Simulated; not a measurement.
Species: the tin ion Sn4+. Configuration: [Ar] 3d10 4s2 4p5.5 4d10 4f0.5 (fractional occupations, a model configuration).

Method: Dirac Kohn-Sham, BLYP, spin-unpolarised, spherical densities, point nucleus; open shells fill j = l - 1/2 first; computed with a radial shooting solver on a logarithmic mesh with Libxc functionals.

Energy parts (hartree):
total: -6174.12857
kinetic: 6501.80730
electron-nucleus: -14906.28609
Hartree: 2394.74860
exchange-correlation: -164.39839

Orbitals (lengths in bohr, moments of r in powers of bohr):
orbital  occ.  eigenvalue (hartree)      <r^4>
1s1/2       2             -1067.574  3.405e-06
2s1/2       2             -162.6467  0.0005911
2p1/2       2             -152.0616  0.0003809
2p3/2       4             -143.5799  0.0004478
3s1/2       2             -32.82097    0.02646
3p1/2       2             -28.52013    0.02567
3p3/2       4             -26.97114    0.02913
3d3/2       4             -19.36501    0.02488
3d5/2       6             -19.04516    0.02589
4s1/2       2              -6.65416     0.8358
4p1/2       2              -5.21663      1.090
4p3/2     3.5              -4.93287      1.243
4d3/2       4              -2.66270      2.861
4d5/2       6              -2.62166      2.993
4f5/2     0.5              -0.72185      144.0
4f7/2       0              -0.72131      144.7

The highest occupied level is 4f5/2 at -19.642 eV. The density falls to 0.001 e/bohr^3 at r = 3.32 bohr. Summed over all electrons, <r^2> = 26.24 bohr^2, which gives a Langevin (diamagnetic) susceptibility term of -20.8 x 10^-6 cm^3/mol.

Run time: the run behind this needed 0.18 s of wall time on one thread (processor not recorded).
